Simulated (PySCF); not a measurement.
Choosing a molecule for a target property.

Each SMILES stands for a single optimised conformer of the isolated species, non-relativistic unless stated. Electronic properties by PySCF.

Dipoles, sizes and rotational constants follow the conformer. The torsions of the flexible species, by atom-mapped SMILES:
- `[CH3:1][SiH2:2][Si@H:3]([OH:4])[SiH3:5]`: C1–Si2–Si3–O4 171°, H–O4–Si3–Si2 175°
- `[CH3:1][C@@H:2]([F:3])[SiH2:4][CH2:5][SiH2:6][F:7]`: C1–C2–Si4–C5 -56°, C2–Si4–C5–Si6 -51°, Si4–C5–Si6–F7 -171°
- `[O:1]=[C:2]([OH:3])/[CH:4]=[CH:5]/[C:6]([F:7])([Cl:8])[Cl:9]`: O1–C2–C4–C5 0°, C4–C5–C6–F7 0°, H–O3–C2–O1 0°
- `[CH3:1][CH2:2][Si@H:3]([SiH3:4])[SiH2:5][CH3:6]`: C1–C2–Si3–Si4 179°, C2–Si3–Si5–C6 167°
- `[CH:1]#[C:2][CH2:3][n+:4]1[cH:5][cH:6][nH:7][cH:8]1`: C2–C3–N4–C5 89°
- `[CH3:1][O:2][SiH2:3][SiH2:4][SiH3:5]`: C1–O2–Si3–Si4 -179°, O2–Si3–Si4–Si5 -159°
- `[CH3:1][S:2][SiH2:3][CH:4]1[CH2:5][CH2:6][CH2:7]1`: C1–S2–Si3–C4 -178°, S2–Si3–C4–C5 -74°
- `[H]/[N:3]=[C:2](/[CH3:1])[CH2:4][CH2:5][S:6][SiH3:7]`: C1–C2–C4–C5 87°, C2–C4–C5–S6 173°, C4–C5–S6–Si7 68°
- `[CH2:1]=[CH:2][P@H:3](=[O:4])[CH2:5][OH:6]`: C1–C2–P3–O4 3°, C2–P3–C5–O6 77°, H–O6–C5–P3 47°

Task: Wanted: HOMO–LUMO gap between 6.6 eV and 7.46 eV (PBE0/def2-SVPD) and lowest triplet excitation (Tamm–Dancoff) below 5.2 eV (TDA PBE0/def2-SVPD), at GFN2-xTB geometries. Which candidate meets both?
A. `C[SiH2][Si@H](O)[SiH3]`
B. `C[C@@H](F)[SiH2]C[SiH2]F`
C. `C#CC[n+]1cc[nH]c1`
D. `CC[Si@H]([SiH3])[SiH2]C`
E. `CO[SiH2][SiH2][SiH3]`
F. `O=C(O)/C=C/C(F)(Cl)Cl`

Result: A. Computed values:
| species | HOMO–LUMO gap | lowest triplet excitation (Tamm–Dancoff) |
| --- | --- | --- |
| O=C(O)/C=C/C(F)(Cl)Cl | 6.32 eV | 3.67 eV |
| C#CC[n+]1cc[nH]c1 | 6.47 eV | 4.49 eV |
| C[SiH2][Si@H](O)[SiH3] | 6.80 eV | 4.89 eV |
| CC[Si@H]([SiH3])[SiH2]C | 7.40 eV | 5.46 eV |
| CO[SiH2][SiH2][SiH3] | 7.52 eV | 5.65 eV |
| C[C@@H](F)[SiH2]C[SiH2]F | 8.48 eV | 6.90 eV |

Task: Wanted: dipole moment between 0.7 D and 1 D (PBE0/def2-SVPD) and lowest singlet excitation below 7 eV (TDDFT PBE0/def2-SVPD), at GFN2-xTB geometries. Which candidate meets both?
A. `[Si@H]([SiH2]C)([SiH3])O`
B. `O=C(O)/C=C/C(F)(Cl)Cl`
C. `[H]/N=C(/C)CCS[SiH3]`
D. `CO[SiH2][SiH2][SiH3]`
E. `CC[Si@H]([SiH3])[SiH2]C`
F. `CS[SiH2]C1CCC1`
G. `C[C@@H](F)[SiH2]C[SiH2]F`

Result: A. Computed values:
```csv
species,dipole moment,lowest singlet excitation
CC[Si@H]([SiH3])[SiH2]C,0.38 D,6.41 eV
[Si@H]([SiH2]C)([SiH3])O,0.95 D,5.58 eV
CS[SiH2]C1CCC1,1.14 D,5.40 eV
CO[SiH2][SiH2][SiH3],1.37 D,6.27 eV
O=C(O)/C=C/C(F)(Cl)Cl,1.72 D,4.60 eV
[H]/N=C(/C)CCS[SiH3],2.05 D,5.15 eV
C[C@@H](F)[SiH2]C[SiH2]F,2.85 D,7.28 eV
```

Task: Wanted: HOMO energy below -8.2 eV (PBE0/def2-SVPD) and electronic spatial extent ⟨r²⟩ about the centre of nuclear charge above 1500 bohr² (PBE0/def2-SVPD), at GFN2-xTB geometries. Which candidate meets both?
A. `CO[SiH2][SiH2][SiH3]`
B. `C[SiH2][Si@H](O)[SiH3]`
C. `C[C@@H](F)[SiH2]C[SiH2]F`
D. `[H]/N=C(/C)CCS[SiH3]`
E. `O=C(O)/C=C/C(F)(Cl)Cl`
F. `CS[SiH2]C1CCC1`
G. `C#CC[n+]1cc[nH]c1`

Result: E. Computed values:
```
                 species  HOMO energy  electronic spatial extent ⟨r²⟩ about the centre of nuclear charge
       C#CC[n+]1cc[nH]c1    -11.93 eV                                                          944 bohr²
   O=C(O)/C=C/C(F)(Cl)Cl     -8.74 eV                                                         2040 bohr²
C[C@@H](F)[SiH2]C[SiH2]F     -8.37 eV                                                         1436 bohr²
    CO[SiH2][SiH2][SiH3]     -8.02 eV                                                         1472 bohr²
  C[SiH2][Si@H](O)[SiH3]     -7.72 eV                                                         1195 bohr²
    [H]/N=C(/C)CCS[SiH3]     -6.95 eV                                                         1669 bohr²
          CS[SiH2]C1CCC1     -6.64 eV                                                         1612 bohr²
```

Task: Wanted: static isotropic polarisability between 100 au and 105 au (PBE0/def2-SVPD) and smallest rotational constant below 1.6 GHz (GFN2-xTB), at GFN2-xTB geometries. Which candidate meets both?
A. `C=C[P@H](=O)CO`
B. `CS[SiH2]C1CCC1`
C. `F[C@H](C)[SiH2]C[SiH2]F`
D. `C[SiH2][Si@H](O)[SiH3]`
E. `C#CC[n+]1cc[nH]c1`

Result: D. Computed values:
| species | static isotropic polarisability | smallest rotational constant |
| --- | --- | --- |
| C=C[P@H](=O)CO | 67.9 au | 1.899 GHz |
| C#CC[n+]1cc[nH]c1 | 72.2 au | 1.288 GHz |
| F[C@H](C)[SiH2]C[SiH2]F | 88.1 au | 0.829 GHz |
| C[SiH2][Si@H](O)[SiH3] | 104.2 au | 1.034 GHz |
| CS[SiH2]C1CCC1 | 105.9 au | 0.737 GHz |

Time and hardware: 9 timed runs behind this (TDDFT PBE0/def2-SVPD; inputs of 12 to 20 atoms) took 30 s to 1.8 min of wall time each (median 58 s), on one thread of various AMD EPYC, Arm Neoverse and Intel Xeon processors (where recorded). Some hosts were shared, so the times are rough.
